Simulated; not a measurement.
Species: Mc I. Configuration: [Rn] 5f14 6d10 7s2 7p1 7d2 (a chosen configuration; the ground configuration is not known).

Calculated with a radial shooting solver on a logarithmic mesh with Libxc functionals: Dirac Kohn-Sham, PBEsol, spin-unpolarised, spherical densities, finite nucleus; open shells fill j = l - 1/2 first; Fermi nuclear charge, rms radius 6.1 fm (estimated from 0.836 A^(1/3) + 0.57 fm).

Energy parts (hartree):
part                        energy
total                  -50967.9010
kinetic                 75125.5514
electron-nucleus      -143312.2655
Hartree                 17950.0574
exchange-correlation     -731.2441

Orbitals (lengths in bohr, moments of r in powers of bohr; r(max) is where P^2 peaks; r(90%) holds 90 % of the orbital's charge):
| orbital | occ. | eigenvalue (hartree) | r(max) | <1/r> | r(90%) | <r^2> | small-component weight |
|---|---|---|---|---|---|---|---|
| 1s1/2 | 2 | -7564.331 | 0.004894 | 199.4 | 0.0179 | 0.0001280 | 2.20e-01 |
| 2s1/2 | 2 | -1557.893 | 0.03283 | 54.04 | 0.0621 | 0.001806 | 5.48e-02 |
| 2p1/2 | 2 | -1523.395 | 0.02089 | 55.26 | 0.0519 | 0.001141 | 5.58e-02 |
| 2p3/2 | 4 | -1058.826 | 0.03349 | 29.69 | 0.0706 | 0.002288 | 4.11e-02 |
| 3s1/2 | 2 | -420.3359 | 0.09508 | 18.75 | 0.152 | 0.01203 | 1.93e-02 |
| 3p1/2 | 2 | -402.3281 | 0.08600 | 18.94 | 0.144 | 0.01041 | 1.95e-02 |
| 3p3/2 | 4 | -289.4821 | 0.1103 | 12.14 | 0.178 | 0.01639 | 1.51e-02 |
| 3d3/2 | 4 | -260.1702 | 0.08315 | 12.04 | 0.157 | 0.01195 | 1.50e-02 |
| 3d5/2 | 6 | -241.5840 | 0.08899 | 11.10 | 0.166 | 0.01345 | 1.41e-02 |
| 4s1/2 | 2 | -121.9487 | 0.2109 | 7.930 | 0.314 | 0.05411 | 7.58e-03 |
| 4p1/2 | 2 | -112.8710 | 0.2047 | 7.898 | 0.310 | 0.05211 | 7.54e-03 |
| 4p3/2 | 4 | -80.43173 | 0.2489 | 5.595 | 0.373 | 0.07596 | 5.85e-03 |
| 4d3/2 | 4 | -66.08885 | 0.2349 | 5.428 | 0.368 | 0.07171 | 5.61e-03 |
| 4d5/2 | 6 | -61.01320 | 0.2460 | 5.089 | 0.384 | 0.07837 | 5.28e-03 |
| 4f5/2 | 6 | -42.22586 | 0.2002 | 4.881 | 0.365 | 0.06644 | 4.92e-03 |
| 4f7/2 | 8 | -40.71911 | 0.2049 | 4.755 | 0.372 | 0.06934 | 4.78e-03 |
| 5s1/2 | 2 | -32.76390 | 0.4187 | 3.667 | 0.605 | 0.2072 | 2.92e-03 |
| 5p1/2 | 2 | -28.60660 | 0.4209 | 3.579 | 0.617 | 0.2132 | 2.82e-03 |
| 5p3/2 | 4 | -19.12314 | 0.5031 | 2.686 | 0.739 | 0.3063 | 2.13e-03 |
| 5d3/2 | 4 | -13.01286 | 0.5175 | 2.487 | 0.790 | 0.3413 | 1.88e-03 |
| 5d5/2 | 6 | -11.69745 | 0.5400 | 2.347 | 0.825 | 0.3731 | 1.75e-03 |
| 6s1/2 | 2 | -6.62750 | 0.8204 | 1.653 | 1.21 | 0.8331 | 9.10e-04 |
| 6p1/2 | 2 | -5.06157 | 0.8552 | 1.547 | 1.29 | 0.9348 | 8.16e-04 |
| 5f5/2 | 6 | -4.42505 | 0.5728 | 1.997 | 0.973 | 0.4893 | 1.32e-03 |
| 5f7/2 | 8 | -4.13320 | 0.5847 | 1.945 | 0.996 | 0.5127 | 1.27e-03 |
| 6p3/2 | 4 | -2.94794 | 1.045 | 1.165 | 1.61 | 1.444 | 5.41e-04 |
| 6d3/2 | 4 | -1.11358 | 1.217 | 0.9222 | 2.08 | 2.270 | 3.47e-04 |
| 6d5/2 | 6 | -0.93040 | 1.288 | 0.8569 | 2.23 | 2.596 | 3.03e-04 |
| 7s1/2 | 2 | -0.87212 | 1.806 | 0.6442 | 2.89 | 4.569 | 1.71e-04 |
| 7p1/2 | 1 | -0.50207 | 2.044 | 0.5443 | 3.45 | 6.333 | 1.22e-04 |
| 7p3/2 | 0 | -0.26533 | 2.677 | 0.3926 | 4.75 | 11.69 | 6.48e-05 |
| 7d3/2 | 2 | -0.04320 | 5.462 | 0.1864 | 9.99 | 49.93 | 1.17e-05 |
| 7d5/2 | 0 | -0.03904 | 5.820 | 0.1754 | 10.5 | 55.29 | 1.03e-05 |

The highest occupied level is 7d3/2 at -1.176 eV. The configuration is held as typed, so some empty levels lie below it. The electron density at the nucleus is 4.603e+07 e/bohr^3.

Time and hardware: the run behind this took 0.24 s of wall time on one thread (processor not recorded).
